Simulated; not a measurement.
Results of a calculation; reference values are marked as such.
Task: Spin polarisation of the 4s1 shell in Ge3+. Start: [Ar] 3d10 4s(up 0.5, down 0.5); electrons of 4s are moved from spin down to spin up, other shells keep equal spins. Code: a radial shooting solver on a logarithmic mesh with Libxc functionals. Model: scalar-relativistic Kohn-Sham, r2SCAN, spin-polarised, spherical densities, finite nucleus; meta-GGA in the generalised Kohn-Sham scheme; Fermi nuclear charge, rms radius of each element as measured or else 0.836 A^(1/3) + 0.57 fm. Estimate the energy gained and the exchange splitting at a moment of 1 Bohr magnetons.

Result: At moment 1 the spin-polarisation energy is -0.804 eV and the 4s exchange splitting 3.190 eV, that is 3.190 eV per Bohr magneton; E = -I m^2/4 would give I = 3.217 eV.

Run times: of two timed runs behind this, the shorter took 0.23 s of wall time and the longer 0.24 s, on one thread (processor not recorded).
